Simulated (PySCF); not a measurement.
# Bonding in `ClC1=CC=C(C(Cl)(Cl)Cl)[SiH2]1`

C₅H₄Cl₄Si.
Numbering: `[Cl:1][C:2]1=[CH:3][CH:4]=[C:5]([C:6]([Cl:7])([Cl:8])[Cl:9])[SiH2:10]1` (hydrogens: H11 on C3; H12 on C4; H13, H14 on Si10)

Structure used (GFN2-xTB), in Å, numbered top down from 1:
```xyz
14
C5H4Cl4Si angstrom
Cl    -3.599    0.664   -0.619
C     -1.962    0.412   -0.201
C     -1.457    0.720    1.004
C     -0.048    0.434    1.172
C      0.587   -0.101    0.116
C      2.003   -0.474    0.060
Cl     2.810    0.417   -1.268
Cl     2.149   -2.220   -0.313
Cl     2.910   -0.160    1.554
Si    -0.617   -0.322   -1.333
H     -2.023    1.150    1.815
H      0.430    0.653    2.115
H     -0.315    0.545   -2.465
H     -0.868   -1.720   -1.659
```

Bond orders from the PBE0/pcSseg-1 density (PySCF). Geometry: GFN2-xTB; no solvent, vibrations or thermal averaging.

(1) How far do the computed orders between heavy atoms stray from the drawn ones?

(2) Give the Mayer order of every bond, beside its length.

Answers

(1) The largest departure is 0.267, at C2–C3 (drawn double, 1.733). Drawn single, order below 0.88: C5–C6 (0.851), C5–Si10 (0.806) and Si10–C2 (0.776).

(2) 
```tsv
bond	drawn as	length (Å)	Mayer order
Cl1–C2	single	1.708	1.041
C2–C3	double	1.342	1.733
C3–C4	single	1.448	1.119
C4–C5	double	1.343	1.788
C5–C6	single	1.465	0.851
C6–Cl7	single	1.791	1.054
C6–Cl8	single	1.792	1.054
C6–Cl9	single	1.776	1.061
C5–Si10	single	1.897	0.806
Si10–C2	single	1.906	0.776
C3–H11	single	1.078	0.967
C4–H12	single	1.079	0.961
Si10–H13	single	1.457	0.950
Si10–H14	single	1.457	0.950
```

Bonds between the same two heavy elements. C–Cl: lowest Cl1–C2 (1.041, 1.708 Å), highest C6–Cl9 (1.061, 1.776 Å); in 1 of the 6 pairs the longer bond (by over 0.003 Å) has the higher order (by 0.02 or more). C–C: lowest C5–C6 (0.851, 1.465 Å), highest C4–C5 (1.788, 1.343 Å). C–Si: lowest Si10–C2 (0.776, 1.906 Å), highest C5–Si10 (0.806, 1.897 Å).

Sum the orders of all bonds at each heavy atom with more than one neighbour and set the sums beside the valence in the SMILES.

C2 3.550 (drawn 4), C3 3.819 (drawn 4), C4 3.868 (drawn 4), C5 3.445 (drawn 4), C6 4.020 (drawn 4), Si10 3.482 (drawn 4). Orders between atoms that aren't bonded are not in these sums.

The Mayer order sums products of elements of PS (density times overlap matrix) between the two atoms' basis functions, so it depends on the basis set.

Time and hardware: the PBE0/pcSseg-1 NMR shielding run behind this (14 atoms in its input) took 56 s (wall time) on one thread of Arm Neoverse V2, with a peak memory of 1 GiB. The host was shared with other jobs, which can slow a run.
